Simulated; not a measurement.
Trend from Li to Fr: ionisation energy by Delta-SCF between NIST ground configurations, and size. Calculated with a radial shooting solver on a logarithmic mesh with Libxc functionals: scalar-relativistic Kohn-Sham, PBE, spin-polarised, spherical densities, finite nucleus; open shells are filled with parallel spins first (spin-orbit coupling, left out, can overturn this in heavy ions); Fermi nuclear charge, rms radius of each element as measured or else 0.836 A^(1/3) + 0.57 fm.

species  configuration  configuration of the ion  IE (eV)  NIST (eV)  kind  outermost  <r> outermost (bohr)
Li            [He] 2s1                      [He]    5.591      5.392  exp.         2s                  3.79
K             [Ar] 4s1                      [Ar]    4.467      4.341  exp.         4s                  4.93
Rb            [Kr] 5s1                      [Kr]    4.290      4.177  exp.         5s                  5.17
Cs            [Xe] 6s1                      [Xe]    3.982      3.894  exp.         6s                  5.62
Fr            [Rn] 7s1                      [Rn]    4.150      4.073  exp.         7s                  5.45

Reference values: NIST Atomic Spectra Database (exp. = measured, semi-emp. = semi-empirical, theory = theoretical value adopted there).

Cost: 10 timed runs behind this took 0.07 to 0.42 s of wall time each (median 0.24 s), on one thread (processor not recorded).
